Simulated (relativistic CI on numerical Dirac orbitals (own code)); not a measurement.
Calculated at this level of theory: Dirac equation for one electron, model QED (radiative potential, 1s self-energy scaled to tabulated hydrogen-like ionisation energies) (own radial code, finite nucleus).

CI space: 1s, 2s, 2p, 3s, 3p, 3d, 4s, 4p, 4d, 4f, 5s, 5p, 5d, 5f, 5g, 6s, 6p, 6d. Levels of other configurations are missing.

Outline of the computed level scheme of Og CXVIII. Lowest level of each configuration: 1s 2S_1/2 at 0 eV; 2p 2P°_1/2 at 180154 eV; 2s 2S_1/2 at 180881 eV; 3p 2P°_1/2 at 219479 eV; 3s 2S_1/2 at 219685 eV; 3d 2D_3/2 at 224569 eV; 4p 2P°_1/2 at 232377 eV; 4s 2S_1/2 at 232459 eV; 4d 2D_3/2 at 234464 eV.

Some strong electric-dipole decays among the lowest 14 levels: 2p 2P°_1/2 → 1s 2S_1/2 (1.3e+17 s⁻¹); 2p 2P°_3/2 → 1s 2S_1/2 (9.1e+16 s⁻¹); 3p 2P°_3/2 → 1s 2S_1/2 (2.8e+16 s⁻¹); 3p 2P°_1/2 → 1s 2S_1/2 (2.2e+16 s⁻¹); 3d 2D_3/2 → 2p 2P°_1/2 (1.4e+16 s⁻¹); 3d 2D_5/2 → 2p 2P°_3/2 (1.2e+16 s⁻¹); 4p 2P°_3/2 → 1s 2S_1/2 (1.2e+16 s⁻¹); 3p 2P°_1/2 → 2s 2S_1/2 (9.1e+15 s⁻¹).

Timing: a run of the calculation behind this took 1.8 s of wall time on one thread (processor not recorded).
